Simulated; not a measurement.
The structure below was handed to an optimiser as a first guess. MoF5 (intended: SMILES [F][Mo]([F])([F])([F])[F]), every atom displaced at random, sigma 0.20 A.

```xyz
6

Mo     0.1058    -0.0417     0.2409
F      0.4083    -0.2265     2.0160
F     -1.3798     0.7016    -0.9701
F      0.9244     1.3600     0.2428
F      0.6387    -0.0425    -1.5347
F     -0.6974    -1.7509     0.0051
```
Charge 0, spin multiplicity 2.

Method: PBE0/def2-TZVP with def2 ECPs, unrestricted.

After 16 energy evaluations the energy has fallen by 62.0 kcal/mol and the intended bonds are there. The end point (C2v): minimum.

Final geometry:
```xyz
6

Mo     0.0122    -0.0098     0.0507
F      0.4266    -0.3438     1.7581
F     -1.5252     0.7719    -0.4935
F      0.8096     1.6711     0.1519
F      1.0771    -0.4108    -1.3551
F     -0.8003    -1.6786    -0.1122
```

At the end point <S²> = 0.75. Spin–orbit coupling is left out, which matters for heavy atoms. The multiplicity was held at 2; other spin states were not compared, and one may lie lower. Bonds are judged by distance (1.2 times the sum of covalent radii, 1.32 for bridging hydrogen, 1.5 where pieces are held stiffly; atoms across a flat four-ring of two O, N, S or halogen bridges, and doubly bridged s-block atoms, are not joined).

The first relaxation and Hessian took around 18 core-minutes (rough).
